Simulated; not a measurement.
```yaml
crystal:
  periodic: [false, false, false]
  atoms:
    - {symbol: Mg, position_ang: [1.308312, -3.609191, 1.133365]}
    - {symbol: Mg, position_ang: [2.423815, -4.406829, -1.365167]}
    - {symbol: Mg, position_ang: [-1.921930, 2.894132, 1.988400]}
    - {symbol: Mg, position_ang: [-2.127168, 4.754718, -0.160651]}
    - {symbol: Mg, position_ang: [-0.196698, -0.230125, 1.007249]}
    - {symbol: Mg, position_ang: [-0.661507, 1.889079, -0.669239]}
    - {symbol: Mg, position_ang: [1.012940, -1.480467, -1.112172]}
    - {symbol: O, position_ang: [-1.045004, 1.423314, 1.311570]}
    - {symbol: O, position_ang: [-0.518775, -0.117456, -1.068446]}
    - {symbol: O, position_ang: [2.183487, -5.018756, 0.359447]}
    - {symbol: O, position_ang: [-2.575135, 4.564199, 1.619678]}
    - {symbol: O, position_ang: [0.618034, -1.922378, 0.871688]}
    - {symbol: O, position_ang: [1.900804, -2.807763, -2.049420]}
    - {symbol: O, position_ang: [0.858994, 0.512758, -0.653507]}
    - {symbol: O, position_ang: [-1.260171, 3.554744, -1.212796]}
basis:
  gaussian: {orbitals: def2-TZVP}
total_charge: 1
magnetization: {spin_polarized: true, initial_magnetization: 1}
hamiltonian: {xc: pbe0, dispersion: d4}
scf: {omitted_lower_state_checks: [starts]}
output: {orbitals: {seedname: orbitals}}
```

```sh
$ dft run in.yaml --threads 4 --pin off --events-out ev --progress --plain --max-ram 6963MiB
```

Q: Does this run fit into the memory that it is given?

A: No. It has 472 basis functions, and the program plans for 9 GiB where 7 GiB are given.

Timing: the PBE0-D4/def2-TZVP single point behind this (15 atoms in its input) lasted 11 s of wall time on 4 threads of Arm Neoverse V1. The host was shared, so the time is rough. The program was a development build.
